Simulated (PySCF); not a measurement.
dimethyl telluride (C₂H₆Te), singlet, at a GFN2-xTB geometry (core potentials on Te); PySCF with HF/def2-SV(P).

Starting point, a job that works:

Here is a job for PySCF.
```python
from pyscf import gto, scf

mol = gto.Mole()
mol.atom = '''
    C     1.51403960   -0.61814695    0.97361016
    Te    0.01637111    0.19648656   -0.35400888
    C    -1.60205503   -0.43829160    0.92933228
    H     1.38011691   -1.68745138    1.07645886
    H     2.48866467   -0.41855255    0.54994310
    H     1.44343271   -0.14926988    1.94678120
    H    -1.59498997   -1.51573359    1.03418433
    H    -2.53486000   -0.12860379    0.47856174
    H    -1.50556944    0.02094119    1.90487761
'''
mol.basis = 'def2-sv(p)'
mol.ecp = {'Te': 'def2-sv(p)'}
mol.verbose = 4
mol.build()

mf = scf.RHF(mol)
mf.kernel()
mf.analyze()
```

It converges to -346.12904 Eh.

Edit:
```diff
-    H     1.44343271   -0.14926988    1.94678120
```

Task: What does the program do after this edit?

Result: The line of atom 6 (H) was lost. The program stops before any SCF cycle: `RuntimeError: Electron number 41 and spin 0 are not consistent`.

Edit:
```diff
 mf = scf.RHF(mol)
-mf.kernel()
-mf.analyze()
+mf.kernel
+print('E =', mf.e_tot)
```

Task: What does the program do after this edit?

Result: mf.kernel was named but not called. No SCF is run; the script ends without an error and prints an energy of 0.

Edit:
```diff
 '''
-mol.basis = 'def2-sv(p)'
-mol.ecp = {'Te': 'def2-sv(p)'}
+mol.basis = 'def22-sv(p)'
+mol.ecp = {'Te': 'def22-sv(p)'}
 mol.build()
```

Task: What does the program do after this edit?

Result: The basis name is misspelt as def22-sv(p). The program stops before any SCF cycle: `pyscf.lib.exceptions.BasisNotFoundError: def22-sv(p)`.

Edit:
```diff
-    H     1.44343271   -0.14926988    1.94678120
+H     1,44343271   -0.14926988    1.94678120
```

Task: What happens when this is run?

Result: A coordinate of atom 6 has a decimal comma. The run doesn't converge: `SCF not converged.`.
